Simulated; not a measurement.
Program: an electronic-structure code. Geometries: PBE0-D4/def2-TZVP. ΔE: electronic, gas phase. CCSD(T)/CBS adds triple-zeta CCSD(T) − MP2 to the extrapolated MP2 energy (def2 sets, frozen cores). DFT in def2-TZVPP. B3LYP here is the variant with VWN-RPA as its local correlation; programs differ in this. Elements past krypton have def2 core potentials. For Ge, Ta outer-core shells are correlated without core-valence functions, which leaves a few kJ/mol of doubt a bond. Scalar relativity is left out up to krypton. One conformer a species, not always the lowest.

Reaction (redistribution): `[CH3][Ta]([F])([F])=[S]` + `C[O][GeH]([Cl])[S]C` → `[CH3][Ta]([F])(=[S])[Cl]` + `C[O][GeH]([F])[S]C`

CCSD(T)/CBS gives +4.8 kcal/mol.

Question: Another level gave +3.3 kcal/mol. Which?
A. B3LYP/def2-TZVPP
B. PBE/def2-TZVPP
C. CCSD(T)/def2-TZVPP
D. MP2/def2-TZVPP

Answer: D. MP2/def2-TZVPP 3.3, PBE 6.9, CCSD(T)/def2-TZVPP 4.9, B3LYP 5.9 kcal/mol.

Largest T1 diagnostic among the species: 0.020, so the coupled-cluster value is less sure than usual.

CCSD(T)/CBS has its own doubt, a few kJ/mol and more with outer-core shells, so smaller differences from it don't rank the levels.

Wall times of runs on species here: PBE0-D4/def2-TZVP vibrational analysis (2 runs), 68 to 97 s each. They ran on 4 threads of AMD EPYC 9R45 or Arm Neoverse V2. Shared hosts; development build.
